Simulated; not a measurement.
Reactions of C3H10Ge (`[CH3][GeH]([CH3])[CH3]`).

Program: an electronic-structure code. Geometries: PBE0-D4/def2-TZVP. ΔE: electronic, gas phase. CBS: MP2 limit from def2 TZ/QZ plus the TZ coupled-cluster correction, frozen cores. This one scheme is used for every species, atoms too. Double bonds are as drawn, so ΔE can hold a change between cis and trans. Functionals use def2-TZVPP. B3LYP here is the variant with VWN-RPA as its local correlation; programs differ in this. Open shells (•) are unrestricted, without spin–orbit coupling. Spin–orbit coupling would lower the free atoms: a little for C; clearly for Ge. For Ge, Se outer-core shells are correlated without core-valence functions, so the limit isn't a true one: a few kJ/mol of doubt a bond, and 10 to 20 or more in all where bonds break to atoms. Scalar relativity is left out up to krypton. Each species was taken in one conformer, which may not be the lowest.

```csv
reaction,PBE-D4 (kcal/mol),ωB97X-V (kcal/mol),B3LYP-D4 (kcal/mol),CCSD(T)/CBS(def2) (kcal/mol)
`[CH3][GeH]([CH3])[CH3]` + `C[Se]CC#N` → `[CH3][Ge]([CH3])([CH3])[C]#N` + `C[Se]C`,-11.1,-13.5,-12.6,-14.1
`[CH3][GeH]([CH3])[CH3]` → 3 C• + Ge• + 10 H•,1209.6,1204.2,1200.5,1204.3
`[CH3][GeH]([CH3])[CH3]` + `B[Si](C)(F)Cl` → `[CH3][GeH]([CH3])[Cl]` + `B[Si](C)(C)F`,2.0,1.3,1.4,2.2
`[CH3][GeH]([CH3])[CH3]` + `CB[SiH2]S` → `CB[SiH2]SC` + `[CH3][GeH2][CH3]`,9.3,10.0,9.7,10.6
`[CH3][GeH]([CH3])[CH3]` + BH₃ → `[BH2][GeH]([CH3])[CH3]` + CH₄,-3.7,-1.1,-1.8,-1.5
`[CH3][GeH]([CH3])[CH3]` + `O/C=C\Cl` → `[CH3][GeH2][CH3]` + `C/C(O)=C/Cl`,1.3,1.1,1.4,2.0
`[CH3][GeH]([CH3])[CH3]` → `C[CH2][GeH2][CH3]`,9.4,9.4,9.6,9.8
`[CH3][GeH]([CH3])[CH3]` + `N[Si](O)([SiH3])[SiH3]` → `[CH3][GeH]([CH3])[SiH3]` + `C[Si](N)(O)[SiH3]`,-8.2,-8.8,-9.1,-9.1
`[CH3][GeH]([CH3])[CH3]` + H₂ → `[CH3][GeH2][CH3]` + CH₄,-8.7,-9.4,-9.7,-8.4
`[CH3][GeH]([CH3])[CH3]` + `C#N` → `[CH3][GeH]([CH3])[C]#N` + CH₄,-13.5,-14.1,-14.2,-13.3
```

Largest T1 diagnostic: 0.014, for `C#N`.

Wall times of runs on species here (2 to 15 atoms): PBE-D4/def2-TZVPP single point (22 runs), 0.1 to 8.6 s each on 2 to 4 threads, plus one NVIDIA H100 GPU for 3 of the runs; PBE0-D4/def2-TZVP vibrational analysis (15 runs), 0.15 s to 6 min each on 2 to 4 threads, plus one NVIDIA H100 GPU for one of the runs. They ran on various AMD EPYC, Arm Neoverse and Intel Xeon processors (where recorded). Some hosts and some GPUs were shared, so the times are rough. The program was a development build.
